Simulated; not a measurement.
Reactions of CH$_{3}$Cl$_{3}$GeO (`C[O][Ge]([Cl])([Cl])[Cl]`).

Isolated molecules relaxed with PBE0-D4/def2-TZVP; ΔE leaves out vibrations. CCSD(T)/CBS adds triple-zeta CCSD(T) − MP2 to the extrapolated MP2 energy (def2 sets, frozen cores). This one scheme is used for every species. Triplets are unrestricted, without spin–orbit coupling. For Ge outer-core shells are correlated without core-valence functions, which leaves a few kJ/mol of doubt a bond. Scalar relativity is left out up to krypton. Each species was taken in one conformer, which may not be the lowest.

Q: Order these by ΔE at CCSD(T)/CBS, lowest first. (Estimate.)
A. `C[O][Ge]([Cl])([Cl])[Cl]` → `[CH2]` (triplet) + `[OH][Ge]([Cl])([Cl])[Cl]`
B. `C[O][Ge]([Cl])([Cl])[Cl]` + H–F → `[F][Ge]([Cl])([Cl])[Cl]` + CH₃OH
C. `C[O][Ge]([Cl])([Cl])[Cl]` + `CC(C)N` → `CC(C)[NH][Ge]([Cl])([Cl])[Cl]` + CH₃OH
D. `C[O][Ge]([Cl])([Cl])[Cl]` → Cl₂ + `C[O][Ge][Cl]`

A: B (-0.08 eV), C (+0.12 eV), D (+3.57 eV), A (+3.98 eV).

Largest T1 diagnostic: 0.015, for `C[O][Ge][Cl]`.

Wall times of runs on species here: PBE0-D4/def2-TZVP vibrational analysis (10 runs), 1.2 s to 6.7 min each. They ran on 2 to 5 threads of various AMD EPYC and Arm Neoverse processors (where recorded), plus one NVIDIA H100 GPU for one of the runs. Some shared hosts and GPUs; development build.
